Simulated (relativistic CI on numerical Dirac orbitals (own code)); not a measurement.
**Charge states of lawrencium**

Calculated at this level of theory: Dirac-Coulomb-Breit CI, orbitals from a KLI potential per configuration, model QED (radiative potential, 1s self-energy scaled to tabulated hydrogen-like ionisation energies), valence Slater integrals scaled by 0.9 (own radial code, finite nucleus).

Each species is treated in one configuration, given outside its closed core. Radial values are for the open shell of highest l, unscaled and averaged over j; ζ includes the Breit term. Labels give the leading LS character, summed over repeated terms.

```csv
Ion,Configuration,Its lowest level,LS weight (%),F² (cm⁻¹),F⁴ (cm⁻¹),g_J,g√(J(J+1)),ζ (cm⁻¹)
Lr25+,4f14 5d10,1S_0,100,,,,0.00,
Lr26+,4f14 5d9,2D_5/2,100,,,1.198,3.54,67950
Lr27+,4f14 5d8,3F_4,86,165100,114200,1.212,5.42,69290
Lr28+,4f14 5d7,4F_9/2,57,166200,115000,1.222,6.08,70640
Lr29+,4f14 5d6,J = 4 (mixed),41,167300,115900,1.239,5.54,72000
Lr30+,4f14 5d5,J = 5/2 (mixed),26,168400,116700,1.270,3.76,73370
Lr31+,4f14 5d4,3P_0,61,169500,117500,,0.00,74750
Lr32+,4f14 5d3,J = 3/2 (mixed),42,170600,118300,0.739,1.43,76140
Lr33+,4f14 5d2,3F_2,72,171700,119100,0.773,1.89,77530
Lr34+,4f14 5d,2D_3/2,100,,,0.796,1.54,78940
Lr35+,4f14,1S_0,100,,,,0.00,
Lr36+,4d10 4f14 5s2 5p5,2P°_3/2,100,,,1.330,2.58,788500
Lr37+,4d10 4f14 5s2 5p4,3P_2,68,190700,,1.337,3.27,799400
Lr38+,4d10 4f14 5s2 5p3,J = 3/2 (mixed),49,191600,,1.344,2.60,810400
Lr39+,4d10 4f14 5s2 5p2,3P_0,68,192500,,,0.00,821400
Lr40+,4d10 4f14 5s2 5p,2P°_1/2,100,,,0.660,0.57,832500
Lr41+,4d10 4f14 5s2,1S_0,100,,,,0.00,
Lr42+,4d10 4f14 5s,2S_1/2,100,,,1.996,1.73,
Lr43+,4d10 4f14,1S_0,100,,,,0.00,
Lr44+,4d10 4f13,2F°_7/2,100,,,1.136,4.51,53510
Lr45+,4d10 4f12,3H_6,93,387400,253100,1.148,7.44,54580
Lr46+,4d10 4f11,4I°_15/2,77,391300,255800,1.159,9.26,55680
Lr47+,4d10 4f10,5I_8,51,395100,258500,1.167,9.90,56790
Lr48+,4d10 4f9,J = 15/2 (mixed),39,399000,261200,1.181,9.43,57920
```

Timing: 24 timed runs behind this took 0.12 to 0.18 s of wall time each (median 0.15 s), on one thread (processor not recorded).
